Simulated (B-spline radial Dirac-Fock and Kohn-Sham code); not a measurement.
Subshell photoionisation cross sections of Lr³⁺ against photon energy

System: lawrencium as Lr³⁺ in the configuration [Rn] 5f14.

Model: Dirac-Hartree-Slater photoionisation with all multipoles and Dirac-Fock thresholds. Program: a B-spline atomic structure program. Values are in kb; a dash marks an energy below the computed threshold. Values for outer subshells far above threshold carry numerical ripple of a few per cent.

| hν (eV) | 3p3/2 | 3d3/2 | 4f7/2 | 5p1/2 | 5f7/2 |
| --- | --- | --- | --- | --- | --- |
| 312 | – | – | – | – | 97.7 |
| 800 | – | – | 1830 | 17.7 | 209 |
| 1000 | – | – | 1620 | 12.6 | 150 |
| 1110 | – | – | 1320 | 11.2 | 124 |
| 2000 | – | – | 311 | 6.46 | 33.1 |
| 4000 | – | – | 36.7 | 2.89 | 4.53 |
| 4060 | – | – | 34.9 | 2.84 | 4.32 |
| 6120 | 49.4 | 79.5 | 8.37 | 1.64 | 1.11 |
| 9251.7 | 22.9 | 24.5 | 1.79 | 0.834 | 0.250 |
| 14600 | 8.65 | 6.03 | 0.292 | 0.371 | 0.0424 |
| 17000 | 6.11 | 3.70 | 0.155 | 0.277 | 0.0228 |
| 22162.9 | 3.23 | 1.54 | 0.0508 | 0.161 | 0.00759 |
| 30000 | 1.50 | 0.551 | 0.0138 | 0.0842 | 0.00210 |
| 56200 | 0.273 | 0.0605 | 0.000842 | 0.0198 | 0.000131 |
| 82100 | 0.0917 | 0.0154 | 0.000153 | 0.00778 | 2.41e-05 |
| 150000 | 0.0153 | 0.00174 | 1.05e-05 | 0.00166 | 1.68e-06 |

At 150000 eV the multipoles beyond E1 give 42.6 % of 3p3/2, 63.5 % of 3d3/2, 79.9 % of 4f7/2, 33.8 % of 5p1/2, 79.9 % of 5f7/2.
